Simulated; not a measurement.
A set of 12 reactions (redistribution), with CCSD(T)/CBS values in kJ/mol:

```
                                                                                                   reaction      ΔE
               `[CH3][GeH]([OH])[BH]O` + `NN([SiH3])[SiH3]` → `OBN([SiH3])[SiH3]` + `[CH3][GeH]([NH2])[OH]`  -338.4
                  `[OH][SnH]([OH])[Br]` + `CO[SiH](F)[SiH3]` → `[OH][Sn]([OH])([F])[Br]` + `CO[SiH2][SiH3]`   102.1
                                            `N[SiH](O)BO` + `CNB(F)[SiH3]` → `CN[SiH](N)O` + `OBB(F)[SiH3]`    74.0
  `[SiH3][SiH2][GeH2][SiH2][GeH3]` + `CO[SiH2][SiH3]` → `CO[SiH2][GeH3]` + `[SiH3][SiH2][GeH2][SiH2][SiH3]`     0.2
`[OH][Ga]([OH])[SH]` + `C[N](C)[W]([CH3])(=[S])=[S]` → `C[N](C)[Ga]([OH])[SH]` + `[CH3][W]([OH])(=[S])=[S]`    30.9
                  `[BH2][GeH2][O][SiH2]F` + `F[SiH2]C[SiH3]` → `[BH2][GeH2][CH2][SiH3]` + `F[SiH2]O[SiH2]F`   -74.2
                                                    `NB(O)CF` + `CC([SiH3])BF` → `OB([SiH3])CF` + `CC(N)BF`   216.2
                                              `CBO[SiH2]F` + `CC[NH][AlH2]` → `F[SiH2][NH][AlH2]` + `CBOCC`    29.5
                   `[CH3][GeH]([OH])[BH]O` + `F[SiH](F)[AlH2]` → `[CH3][GeH]([OH])[F]` + `OB[SiH](F)[AlH2]`    63.6
                                                   `C[O][Zn][CH3]` + `O[SiH3]` → `C[O][Zn][OH]` + `C[SiH3]`    43.3
                                      `[Br][GeH2][Br]` + `FC([SiH3])Br` → `[F][GeH2][Br]` + `[SiH3]C(Br)Br`   -17.4
                                    `F[SiH](F)[CH2][GeH3]` + `NB(F)Cl` → `F[SiH](F)Cl` + `NB(F)[CH2][GeH3]`   -18.9
```

Calculated with an electronic-structure code (gas phase, PBE0-D4/def2-TZVP geometries, no zero-point term in ΔE). CCSD(T)/CBS adds triple-zeta CCSD(T) − MP2 to the extrapolated MP2 energy (def2 sets, frozen cores). This one scheme is used for every species. Functionals use def2-TZVPP. B3LYP here is the variant with VWN-RPA as its local correlation; programs differ in this. Elements past krypton have def2 core potentials. For Br, Ga, Ge, Sn, W outer-core shells are correlated without core-valence functions, which leaves a few kJ/mol of doubt a bond. Scalar relativity is left out up to krypton. One conformer a species, not always the lowest.

Give the mean, mean absolute and largest difference (level minus CCSD(T)/CBS, kJ/mol) for: B3LYP-D4, B2PLYP, PBE, r2SCAN, PBE0, HF/def2-TZVPP, MP2/def2-TZVPP, SCS-MP2/def2-TZVPP, CCSD/def2-TZVPP, CCSD(T)/def2-TZVPP, MP2/def2-QZVPP, HF/CBS(def2), MP2/CBS(def2), CCSD/CBS(def2). (An estimate is asked.)

Computed: 
```json
{"level": "B3LYP-D4", "mean": "1.9", "mean absolute": "4.7", "largest": "13.5"}
{"level": "B2PLYP", "mean": "1.5", "mean absolute": "2.6", "largest": "5.4"}
{"level": "PBE", "mean": "1.6", "mean absolute": "10.3", "largest": "31.4"}
{"level": "r2SCAN", "mean": "0.7", "mean absolute": "4.6", "largest": "12.4"}
{"level": "PBE0", "mean": "1.7", "mean absolute": "7.0", "largest": "17.0"}
{"level": "HF/def2-TZVPP", "mean": "0.0", "mean absolute": "7.9", "largest": "18.4"}
{"level": "MP2/def2-TZVPP", "mean": "1.7", "mean absolute": "5.7", "largest": "17.2"}
{"level": "SCS-MP2/def2-TZVPP", "mean": "1.2", "mean absolute": "3.6", "largest": "11.2"}
{"level": "CCSD/def2-TZVPP", "mean": "0.8", "mean absolute": "1.6", "largest": "5.2"}
{"level": "CCSD(T)/def2-TZVPP", "mean": "1.0", "mean absolute": "1.8", "largest": "4.2"}
{"level": "MP2/def2-QZVPP", "mean": "0.9", "mean absolute": "5.4", "largest": "14.9"}
{"level": "HF/CBS(def2)", "mean": "-0.9", "mean absolute": "7.4", "largest": "15.4"}
{"level": "MP2/CBS(def2)", "mean": "0.8", "mean absolute": "5.3", "largest": "-14.2"}
{"level": "CCSD/CBS(def2)", "mean": "-0.2", "mean absolute": "1.5", "largest": "-4.5"}
```

The largest T1 diagnostic in the set is 0.022, for `[CH3][W]([OH])(=[S])=[S]` (customary mark 0.02).

CCSD(T)/CBS is a level of theory with its own doubt, and the functionals carry their triple-zeta basis error, so these figures describe this set and don't rank the functionals.

Wall-clock times of runs on species here (5 to 17 atoms): PBE0-D4/def2-TZVPP single point (46 runs), 0.7 to 9 s each on 2 to 4 threads, plus one NVIDIA H100 GPU for 4 of the runs; B3LYP-D4/def2-TZVPP single point (46 runs), 0.9 to 12 s each on 2 to 4 threads, plus one NVIDIA H100 GPU for 4 of the runs; MP2/def2-QZVPP single point (42 runs), 4.3 to 54 s each on 2 to 4 threads, plus one NVIDIA H100 GPU for 6 of the runs; PBE0-D4/def2-TZVP relaxation (46 runs), 2.9 s to 4.6 min each on 2 to 4 threads, plus one NVIDIA H100 GPU for 7 of the runs; CCSD(T)/def2-TZVPP single point (44 runs), 3.9 s to 10 min each on 2 to 4 threads, plus one NVIDIA H100 GPU for 7 of the runs; PBE0-D4/def2-TZVP vibrational analysis (25 runs), 18 s to 5 min each on 2 to 4 threads, plus one NVIDIA H100 GPU for 3 of the runs. They ran on various AMD EPYC, Arm Neoverse and Intel Xeon processors (where recorded). Some hosts and some GPUs were shared, and the program was a development build.
